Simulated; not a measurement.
A set of 12 reactions (redistribution), with CCSD(T)/CBS values in kJ/mol:

```csv
reaction,ΔE
`B[SiH2]N=C` + `[CH3][Al]([Br])[Br]` → `B[SiH](Br)N=C` + `[CH3][AlH][Br]`,56.6
`C[O][Cd][F]` + `[OH][Mo]([F])(=[S])=[S]` → `C[O][Cd][OH]` + `[F][Mo]([F])(=[S])=[S]`,16.0
`[CH3][Al]([NH2])[AlH2]` + `C[SiH](Cl)[SiH2]O` → `C[SiH](Cl)[SiH2][AlH2]` + `[CH3][Al]([NH2])[OH]`,-97.5
`[NH2][AlH][SiH2]S` + `CC(C)OB(O)F` → `[NH2][AlH][SiH2]O` + `CC(C)OB(F)S`,50.8
`N[SiH2]BF` + `C[SiH](Cl)I` → `FB[SiH3]` + `NC[SiH](Cl)I`,137.9
`[F][Hf]([F])([Cl])[Cl]` + `C[N]=[Mo](=[O])([OH])[N](C)C` → `C[N](C)[Hf]([F])([Cl])[Cl]` + `C[N]=[Mo](=[O])([OH])[F]`,46.5
`[CH3][Zr]([OH])([OH])[OH]` + `C[N](C)[Ge][F]` → `C[N](C)[Zr]([CH3])([OH])[OH]` + `[OH][Ge][F]`,51.0
`B[SiH]1C[SiH2][SiH2]1` + `NC([SiH3])=S` → `N[SiH]1C[SiH2][SiH2]1` + `BC([SiH3])=S`,-60.3
`CC[Se][Hf]([Cl])([Cl])[Cl]` + `C[SiH2]F` → `[F][Hf]([Cl])([Cl])[Cl]` + `CC[Se][SiH2]C`,5.0
`BC(C)C=N` + `[SiH3]/C=C/[SiH3]` → `B/C=C/[SiH3]` + `CC([SiH3])C=N`,-15.0
`NC[CH2][ZnH]` + `F[SiH2]CS` → `S[CH2][ZnH]` + `NCC[SiH2]F`,10.0
`[CH3][Al]([NH2])[AlH2]` + `O[SiH](O)CCl` → `[CH3][Al]([AlH2])[CH2]Cl` + `N[SiH](O)O`,16.5
```

Gas-phase electronic energies from the program, PBE0-D4/def2-TZVP geometries. CCSD(T)/CBS is the MP2 limit (def2-TZVPP, def2-QZVPP) plus CCSD(T) − MP2 in def2-TZVPP, frozen cores. This one scheme is used for every species. Double bonds are as drawn, so ΔE can hold a change between cis and trans. Functionals use def2-TZVPP. B3LYP here is the variant with VWN-RPA as its local correlation; programs differ in this. Elements past krypton have def2 core potentials. For Br, Cd, Ge, Hf, I, Mo, Se, Zr outer-core shells are correlated without core-valence functions, which leaves a few kJ/mol of doubt a bond. Scalar relativity is left out up to krypton. One conformer a species, not always the lowest. Close contacts that the SMILES don't draw, and that count in the energies: Br···B 2.40 Å in `B[SiH](Br)N=C`; Al···Cl 2.52 Å in `C[SiH](Cl)[SiH2][AlH2]`; S···B 2.10 Å in `BC([SiH3])=S`; H···Hf 2.67 Å in `CC[Se][Hf]([Cl])([Cl])[Cl]`.

(1) Give the mean, mean absolute and largest difference (level minus CCSD(T)/CBS, kJ/mol) for: r2SCAN-D4, PBE0-D4, B3LYP-D4, ωB97X-V, ωB97M-V, B2PLYP, B3LYP, MP2/def2-TZVPP, CCSD/def2-TZVPP, CCSD(T)/def2-TZVPP, HF/def2-QZVPP, MP2/def2-QZVPP, SCS-MP2/def2-QZVPP, MP2/CBS(def2). (Estimate.)

The largest T1 diagnostic in the set is 0.025, for `[OH][Mo]([F])(=[S])=[S]` (customary mark 0.02).

CCSD(T)/CBS is a level of theory with its own doubt, and the functionals carry their triple-zeta basis error, so these figures describe this set and don't rank the functionals.

Answers

(1) The program gave:
```json
{"level": "r2SCAN-D4", "mean": "-1.4", "mean absolute": "6.0", "largest": "24.6"}
{"level": "PBE0-D4", "mean": "-1.1", "mean absolute": "6.8", "largest": "28.0"}
{"level": "B3LYP-D4", "mean": "-0.8", "mean absolute": "3.9", "largest": "13.4"}
{"level": "ωB97X-V", "mean": "-1.4", "mean absolute": "4.2", "largest": "-17.8"}
{"level": "ωB97M-V", "mean": "-1.9", "mean absolute": "4.6", "largest": "-11.2"}
{"level": "B2PLYP", "mean": "-0.5", "mean absolute": "2.5", "largest": "-5.2"}
{"level": "B3LYP", "mean": "-0.7", "mean absolute": "4.9", "largest": "-15.8"}
{"level": "MP2/def2-TZVPP", "mean": "-0.1", "mean absolute": "3.8", "largest": "12.5"}
{"level": "CCSD/def2-TZVPP", "mean": "0.1", "mean absolute": "3.2", "largest": "8.9"}
{"level": "CCSD(T)/def2-TZVPP", "mean": "-0.5", "mean absolute": "1.9", "largest": "-5.0"}
{"level": "HF/def2-QZVPP", "mean": "3.7", "mean absolute": "14.1", "largest": "40.3"}
{"level": "MP2/def2-QZVPP", "mean": "0.2", "mean absolute": "3.4", "largest": "11.1"}
{"level": "SCS-MP2/def2-QZVPP", "mean": "0.1", "mean absolute": "3.0", "largest": "-7.2"}
{"level": "MP2/CBS(def2)", "mean": "0.4", "mean absolute": "3.4", "largest": "10.1"}
```

Wall times of runs on species here (4 to 18 atoms): PBE0-D4/def2-TZVPP single point (47 runs), 0.65 to 14 s each on 2 to 8 threads, plus one NVIDIA H100 GPU for 7 of the runs; r2SCAN-D4/def2-TZVPP single point (47 runs), 1.1 to 16 s each on 2 to 8 threads, plus one NVIDIA H100 GPU for 7 of the runs; B97M-V/def2-TZVPP single point (36 runs), 1.6 to 17 s each on 2 to 8 threads, plus one NVIDIA H100 GPU for 4 of the runs; CCSD(T)/def2-QZVPP single point (3 runs), 13 s to 1.9 min each on one NVIDIA H100 GPU, with 2 threads; PBE0-D4/def2-TZVP relaxation (47 runs), 7 s to 4.2 min each on 2 to 8 threads, plus one NVIDIA H100 GPU for 8 of the runs; PBE0-D4/def2-TZVP vibrational analysis (34 runs), 16 s to 3.7 min each on 2 to 8 threads, plus one NVIDIA H100 GPU for 3 of the runs. They ran on various AMD EPYC, Arm Neoverse and Intel Xeon processors (where recorded). Some hosts and some GPUs were shared with other jobs. The program was a development build.
